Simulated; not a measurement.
Values are calculated unless marked as measured or tabulated.
Th53+, 37 electrons, occupied as [Kr] 4d1. Code: a radial shooting solver on a logarithmic mesh with Libxc functionals. Model: scalar-relativistic Kohn-Sham, PBEsol, spin-polarised, spherical densities, finite nucleus; open shells are filled with parallel spins first (spin-orbit coupling, left out, can overturn this in heavy ions); Fermi nuclear charge, rms radius 5.7848 fm.

Normalised radial functions P(r) = r R(r), r in bohr:

```
   r/bohr * 4p up, o 4p down, + 4d up (the largest magnitude, 2.12, reaches the edge; | marks zero, & curves that meet)
0.0007179                             &
0.0008095                             &
  0.00092                             &
 0.001046                             &
 0.001188                             &
  0.00134                             &
 0.001523                             &
 0.001731                             &
 0.001967                             &
 0.002218                             +&
 0.002521                             +&
 0.002865                             +&
 0.003256                             +&
 0.003672                             +&
 0.004173                             +&
 0.004743                             + &
  0.00539                             + &
 0.006078                             + &
 0.006908                             +  &
 0.007851                             +   &
 0.008923                             +   &
  0.01014                             +    &
  0.01143                             +     &
    0.013                             |+     &
  0.01477                             |+      &
  0.01679                             |+       &
  0.01893                             | +       &
  0.02151                             | +        &
  0.02445                             |  +        &
  0.02779                             |   +       &
  0.03133                             |    +      &
  0.03561                             |     +     &
  0.04047                             |       + &
    0.046                             |       &+
  0.05186                             |    &     +
  0.05895                             | &          +
    0.067                          &  |              +
  0.07614                     &       |               +
  0.08585                 &           |                +
  0.09758              &              |                +
   0.1109            &                |              +
    0.126             &               |          +
   0.1433                &            |     +
   0.1615                      &      +
   0.1836                      +      |&
   0.2086               +             |         *o
   0.2371        +                    |                  &
   0.2674    +                        |                       &
   0.3039   +                         |                          &
   0.3454    +                        |                         &
   0.3925        +                    |                     &
   0.4426             +               |                &
    0.503                  +          |          &
   0.5717                       +     |     &
   0.6498                          +  |  &
   0.7326                           + |&
   0.8327                            +&
   0.9464                             &
    1.076                             &
    1.213                             &
    1.378                             &
    1.567                             &
```

4p up: eigenvalue -3346.9 eV, 2 radial nodes at r = 0.0618, 0.180 bohr, <r> = 0.315 bohr, 90 % of the charge inside 0.450 bohr. 4p down: eigenvalue -3342.7 eV, 2 radial nodes at r = 0.0618, 0.180 bohr, <r> = 0.315 bohr, 90 % of the charge inside 0.450 bohr. 4d up: eigenvalue -3025.1 eV, 1 radial node at r = 0.162 bohr, <r> = 0.312 bohr, 90 % of the charge inside 0.453 bohr.

The calculation behind this took 0.18 s of wall time on one thread (processor not recorded).
